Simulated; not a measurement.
Zero-point energy: PBE against B3LYP (VWN5) for 6 heavy main-group (beyond krypton) species (kcal/mol; each level at its own relaxed geometries; where no basis is named, def2-TZVP with def2 ECPs; DFT functionals carry a dispersion term only where D3 is named).

```json
[
 {"species": "SbF5 (SMILES [F][Sb]([F])([F])([F])[F]), singlet", "quantity": "harmonic zero-point energy", "PBE": "6.64"},
 {"species": "dimethyl telluride (SMILES C[Te]C), singlet", "quantity": "harmonic zero-point energy", "PBE": "44.47"},
 {"species": "Sb(Me)3 (SMILES [CH3][Sb]([CH3])[CH3]), singlet", "quantity": "harmonic zero-point energy", "PBE": "66.00"},
 {"species": "In(Me)2(Et), singlet", "quantity": "harmonic zero-point energy", "PBE": "81.81"},
 {"species": "TeCl4, singlet", "quantity": "harmonic zero-point energy", "PBE": "2.66"},
 {"species": "SbCl5 (SMILES [Cl][Sb]([Cl])([Cl])([Cl])[Cl]), singlet", "quantity": "harmonic zero-point energy", "PBE": "3.74"}
]
```

**Question.** Predict the sign and size of the difference between PBE and B3LYP (VWN5) for these rows.

**Answer.** Over these rows PBE lies above B3LYP (VWN5) in 0 and below it in 6. Mean signed difference -0.89 kcal/mol (median -0.74), mean absolute 0.89 kcal/mol. Range: -2.03 (In(Me)2(Et), singlet) to -0.08 (TeCl4, singlet); the mean absolute value is 2.5 % of the mean B3LYP (VWN5) value.

| species | quantity | PBE | B3LYP (VWN5) | PBE − B3LYP (VWN5) |
|---|---|---|---|---|
| SbF5 (SMILES [F][Sb]([F])([F])([F])[F]), singlet | harmonic zero-point energy | 6.64 | 6.97 | -0.33 |
| dimethyl telluride (SMILES C[Te]C), singlet | harmonic zero-point energy | 44.47 | 45.61 | -1.14 |
| Sb(Me)3 (SMILES [CH3][Sb]([CH3])[CH3]), singlet | harmonic zero-point energy | 66.00 | 67.67 | -1.67 |
| In(Me)2(Et), singlet | harmonic zero-point energy | 81.81 | 83.84 | -2.03 |
| TeCl4, singlet | harmonic zero-point energy | 2.66 | 2.74 | -0.08 |
| SbCl5 (SMILES [Cl][Sb]([Cl])([Cl])([Cl])[Cl]), singlet | harmonic zero-point energy | 3.74 | 3.82 | -0.08 |

B3LYP (VWN5) is itself an approximate functional, so these are differences between two approximations. How the rows were picked: each rests on the lowest structure that B3LYP (VWN5) found for a species, here main-group singlets alone, and only if it has the bonds drawn (isomer and cluster sets apart). 6 such values of this class stand on points that pass the checks (modes over 15 cm⁻¹, clear bonding, no singlet with degenerate open orbitals and, where defined, T1 under 0.022 for singlets or 0.03 for open shells and <S²> within 0.1 of the pure value); species with a large T1 in CCSD(T) are not taken. For 6 of them PBE reaches like points (same bonds, angles within 12°, torsions within 30°, angle sums at three-coordinate atoms within 8°) that pass too. All of them are shown. Differences are taken before rounding.
